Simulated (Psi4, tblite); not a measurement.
Approach curve of the dimer CHN ··· H4O4Si (SMILES C#N and O[Si](O)(O)O). Monomers: optimised at B3LYP-D3(BJ) (def2-TZVP), held rigid. Orientation: a higher rigid-body minimum at GFN2-xTB. R is the distance of the centres of mass, along which the second monomer moves.

Geometry at R = 4.20 Å (first 3 atoms: monomer A):
```
12

C     -0.0265     0.0008     0.0000
N      1.1193    -0.0278     0.0000
H     -1.0929     0.0270     0.0000
O      4.9961     2.4993     2.4088
Si     3.6966     2.3435     1.4281
O      3.8208     3.5260     0.3053
O      2.2390     2.5364     2.1444
O      3.7304     0.8125     0.8538
H      5.2383     1.7380     2.9418
H      4.7017     3.7403    -0.0116
H      1.9367     3.4363     2.2904
H      2.9121     0.4594     0.4961
```

Levels: GFN2-xTB (tblite); SAPT0/jun-cc-pVDZ, frozen core (Psi4).

Interaction energies in kJ/mol; the last columns give the difference from SAPT0:

```csv
R / Å,GFN2-xTB,SAPT0/jun-cc-pVDZ,GFN2-xTB − SAPT0/jun-cc-pVDZ
3.57,40.45,49.11,-8.66
3.81,-1.37,1.45,-2.82
4.01,-12.35,-13.70,1.35
4.20,-14.37,-18.46,4.09
4.38,-13.39,-18.92,5.52
4.60,-11.19,-17.16,5.97
4.93,-8.08,-13.18,5.10
5.24,-5.87,-9.79,3.92
5.68,-3.77,-6.36,2.59
6.41,-1.88,-3.29,1.41
7.42,-0.79,-1.51,0.71
8.69,-0.32,-0.66,0.34
```

GFN2-xTB is furthest from SAPT0/jun-cc-pVDZ at 3.57 (-8.66 kJ/mol, below); its mean absolute difference over the points is 3.54 kJ/mol.
